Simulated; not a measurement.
# Ligand exchange: InH3 + HI → InH2I + H2

Species: InH3 `[InH3]`, singlet; HI (hydrogen iodide), singlet; InH2I `[InH2][I]`, singlet; H2 (hydrogen), singlet. The partners trade H for I: In–H and H–I bonds give way to In–I and H–H.

Shapes, held fixed at every level: PBE0-D4/def2-TZVP. Programs: an electronic-structure code. The zero-point and thermal change to 298 K, harmonic and unscaled (PBE0-D4/def2-TZVP), is +3.2 kJ/mol.

| level | kind | ΔH(298 K) (kJ/mol) | less CCSD(T)/def2-TZVPP | core time (sum over the molecules) |
| --- | --- | --- | --- | --- |
| HF/def2-SVP | Hartree–Fock | -129.1 | +1.4 | – |
| B3LYP-D4/def2-TZVPP | global hybrid | -135.2 | -4.7 | 8.8 s |
| BHLYP-D4/def2-TZVPP | global hybrid | -139.8 | -9.3 | 7.4 s |
| PBE0-D4/def2-TZVPP | global hybrid | -136.3 | -5.8 | 6.1 s |
| wB97X-V/def2-TZVPP | range-separated hybrid | -131.4 | -0.9 | 16 s |
| B2PLYP/def2-TZVPP | double hybrid | -136.1 | -5.6 | 11 s |
| CCSD(T)/def2-SVP | coupled cluster or CI | -128.7 | +1.8 | 5.1 s |
| CCSD(T)/def2-TZVPP | coupled cluster or CI | -130.5 | 0.0 | 27 s |

The highest level, CCSD(T)/def2-TZVPP, gives ΔH(298 K) = -130.5 kJ/mol; the levels span -139.8 to -128.7. The column of differences is taken from that level and isn't an error. No measured value is set beside it here. For atoms past krypton def2 sets carry core potentials with scalar relativity. Outer-core shells of I, In are correlated, in sets that cover them unevenly. Core time is wall time times threads, on shared x86 and Arm servers, and rough.

Timing: 32 timed runs behind this (inputs of 2 to 4 atoms) took 0.05 to 30 s of wall time each (median 0.98 s), on 2 threads (processor not recorded). Among them: CCSD(T)/def2-SVP single point (4 runs), 0.1 to 1.5 s each; PBE0-D4/def2-TZVP vibrational analysis (4 runs), 0.15 to 30 s each. The times give a sense of scale, and aren't a controlled comparison. The program was a development build.
